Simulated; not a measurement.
Consider the substitution at a C–B bond: `CB(C)CO` + `F[SiH](S)S` → `CS[SiH](F)S` + `CBCO`.

Calculated with an electronic-structure code (gas phase, PBE0-D4/def2-TZVP geometries, no zero-point term in ΔE). CCSD(T)/CBS adds triple-zeta CCSD(T) − MP2 to the extrapolated MP2 energy (def2 sets, frozen cores). DFT in def2-TZVPP. B3LYP here is the variant with VWN-RPA as its local correlation; programs differ in this. Each species was taken in one conformer, which may not be the lowest.

```json
{"level": "PBE-D4", "ΔE (kJ/mol)": "57.7", "difference from CCSD(T)/CBS": "-1.9"}
{"level": "r2SCAN-D4", "ΔE (kJ/mol)": "62.3", "difference from CCSD(T)/CBS": "2.7"}
{"level": "PBE0-D4", "ΔE (kJ/mol)": "59.1", "difference from CCSD(T)/CBS": "-0.5"}
{"level": "B3LYP-D4", "ΔE (kJ/mol)": "56.4", "difference from CCSD(T)/CBS": "-3.2"}
{"level": "ωB97X-V", "ΔE (kJ/mol)": "58.1", "difference from CCSD(T)/CBS": "-1.5"}
{"level": "ωB97M-V", "ΔE (kJ/mol)": "60.9", "difference from CCSD(T)/CBS": "1.3"}
{"level": "B2PLYP", "ΔE (kJ/mol)": "58.8", "difference from CCSD(T)/CBS": "-0.8"}
{"level": "PBE", "ΔE (kJ/mol)": "58.3", "difference from CCSD(T)/CBS": "-1.3"}
{"level": "r2SCAN", "ΔE (kJ/mol)": "62.4", "difference from CCSD(T)/CBS": "2.8"}
{"level": "PBE0", "ΔE (kJ/mol)": "59.8", "difference from CCSD(T)/CBS": "0.2"}
{"level": "B3LYP", "ΔE (kJ/mol)": "57.7", "difference from CCSD(T)/CBS": "-1.9"}
{"level": "HF/def2-TZVPP", "ΔE (kJ/mol)": "54.9", "difference from CCSD(T)/CBS": "-4.7"}
{"level": "MP2/def2-TZVPP", "ΔE (kJ/mol)": "61.5", "difference from CCSD(T)/CBS": "1.9"}
{"level": "SCS-MP2/def2-TZVPP", "ΔE (kJ/mol)": "58.3", "difference from CCSD(T)/CBS": "-1.3"}
{"level": "CCSD/def2-TZVPP", "ΔE (kJ/mol)": "62.9", "difference from CCSD(T)/CBS": "3.3"}
{"level": "CCSD(T)/def2-TZVPP", "ΔE (kJ/mol)": "62.3", "difference from CCSD(T)/CBS": "2.7"}
{"level": "HF/def2-QZVPP", "ΔE (kJ/mol)": "54.6", "difference from CCSD(T)/CBS": "-5.0"}
{"level": "MP2/def2-QZVPP", "ΔE (kJ/mol)": "59.8", "difference from CCSD(T)/CBS": "0.2"}
{"level": "SCS-MP2/def2-QZVPP", "ΔE (kJ/mol)": "56.7", "difference from CCSD(T)/CBS": "-2.9"}
{"level": "HF/CBS(def2)", "ΔE (kJ/mol)": "54.6", "difference from CCSD(T)/CBS": "-5.0"}
{"level": "MP2/CBS(def2)", "ΔE (kJ/mol)": "58.8", "difference from CCSD(T)/CBS": "-0.8"}
{"level": "CCSD/CBS(def2)", "ΔE (kJ/mol)": "60.2", "difference from CCSD(T)/CBS": "0.6"}
{"level": "CCSD(T)/CBS", "ΔE (kJ/mol)": "59.6", "difference from CCSD(T)/CBS": "0"}
```

Largest T1 diagnostic among the species: 0.012.

In def2-TZVPP, CCSD(T) changes the Hartree–Fock value by +7.4 kJ/mol (the triples alone add −0.6 kJ/mol) and MP2 changes it by +6.5 kJ/mol.

CCSD(T)/CBS has its own doubt, a few kJ/mol and more with outer-core shells, so smaller differences from it don't rank the levels.

Wall times of runs on species here (7 to 14 atoms): PBE-D4/def2-TZVPP single point (4 runs), 2.8 to 4.4 s each; B3LYP-D4/def2-TZVPP single point (4 runs), 4.9 to 8 s each; wB97X-V/def2-TZVPP single point (4 runs), 8.5 to 13 s each; wB97M-V/def2-TZVPP single point (4 runs), 12 to 20 s each; PBE0-D4/def2-TZVP relaxation (4 runs), 28 s to 1.7 min each; CCSD(T)/def2-TZVPP single point (4 runs), 71 s to 6.5 min each. They ran on 2 to 4 threads of various Arm Neoverse processors. The hosts were shared, so the times are rough. The program was a development build.
